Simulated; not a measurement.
Reactions of `[F][Mg][SH]`.

Computed with an electronic-structure code on PBE0-D4/def2-TZVP structures; ΔE is electronic, products minus reactants. CBS: MP2 limit from def2 TZ/QZ plus the TZ coupled-cluster correction, frozen cores. This one scheme is used for every species, atoms too. Functionals use def2-TZVPP. No spin–orbit coupling; open shells (•) take unrestricted orbitals. Spin–orbit coupling would lower the free atoms: a little for F, S. Bonds to Br, Mg are less sure, by a few kJ/mol each and by 10 to 20 or more in all where they break to atoms, as the def2 sets lack core-valence functions. Scalar relativity is left out up to krypton. One conformer a species, not always the lowest.

| reaction | B2PLYP (eV) | PBE-D4 (eV) | CCSD/CBS(def2) (eV) | CCSD(T)/CBS(def2) (eV) |
| --- | --- | --- | --- | --- |
| `[F][Mg][SH]` + H₂ → `[MgH][SH]` + H–F | 1.67 | 1.59 | 1.63 | 1.65 |
| `[F][Mg][SH]` + CH₃SH → `C[S][Mg][SH]` + H–F | 0.73 | 0.63 | 0.65 | 0.63 |
| `[F][Mg][SH]` + HCl → `[SH][Mg][Cl]` + H–F | -0.19 | -0.19 | -0.25 | -0.25 |
| `[F][Mg][SH]` + H–F → `[F][Mg][F]` + H₂S | -0.50 | -0.42 | -0.46 | -0.44 |
| `[F][Mg][SH]` + HBr → `[F][Mg][Br]` + H₂S | -0.79 | -0.70 | -0.80 | -0.78 |
| `[F][Mg][SH]` + NH₃ → `[NH2][Mg][SH]` + H–F | 1.29 | 1.26 | 1.24 | 1.22 |
| `[F][Mg][SH]` + NH₃ → `[NH2][Mg][F]` + H₂S | 0.76 | 0.81 | 0.78 | 0.78 |
| `[F][Mg][SH]` + dimethylamine → `C[N](C)[Mg][SH]` + H–F | 1.43 | 1.36 | 1.37 | 1.32 |
| `[F][Mg][SH]` → F• + H• + Mg (atom) + S• | 11.74 | 12.08 | 11.94 | 12.16 |
| `[F][Mg][SH]` + H₂O → `[OH][Mg][SH]` + H–F | 0.63 | 0.65 | 0.59 | 0.59 |

Largest T1 diagnostic: 0.012, for `[F][Mg][F]`.

Wall times of runs on species here (2 to 12 atoms): PBE0-D4/def2-TZVPP single point (19 runs), 0.05 to 3.3 s each; PBE-D4/def2-TZVPP single point (19 runs), 0.1 to 2.7 s each; PBE0-D4/def2-TZVP relaxation (19 runs), 0.15 s to 1.9 min each; PBE0-D4/def2-TZVP vibrational analysis (18 runs), 0.15 s to 2.7 min each. They ran on 2 to 4 threads of various AMD EPYC, Arm Neoverse and Intel Xeon processors (where recorded). Some hosts were shared with other jobs. The program was a development build.
